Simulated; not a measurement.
Results of a calculation; reference values are marked as such.
Problem. Level of theory: scalar-relativistic Kohn-Sham, LDA (Slater exchange, Perdew-Wang correlation), spin-polarised, spherical densities, finite nucleus; open shells are filled with parallel spins first (spin-orbit coupling, left out, can overturn this in heavy ions); Fermi nuclear charge, rms radius of each element as measured or else 0.836 A^(1/3) + 0.57 fm (a radial shooting solver on a logarithmic mesh with Libxc functionals). Response by self-consistent Sternheimer equations with the Hartree and adiabatic LDA kernel, the relativistic mass of each level held fixed and spin-orbit coupling left out. For heavy and open-shell atoms this level of theory can miss by tens of per cent. Rank Po, Sr2+, Cd2+, Mg2+, Bh+, B+, Db, Nd (NIST ground configurations) by static dipole polarisability, largest first.

Solution. Nd 188.8, Db 75.78, Po 48.35, Bh+ 31.20, B+ 10.77, Sr2+ 5.933, Cd2+ 5.674, Mg2+ 0.5135 bohr^3.

Timing: 8 timed runs behind this took 0.21 to 2.8 s of wall time each (median 1.8 s), on one thread (processor not recorded).
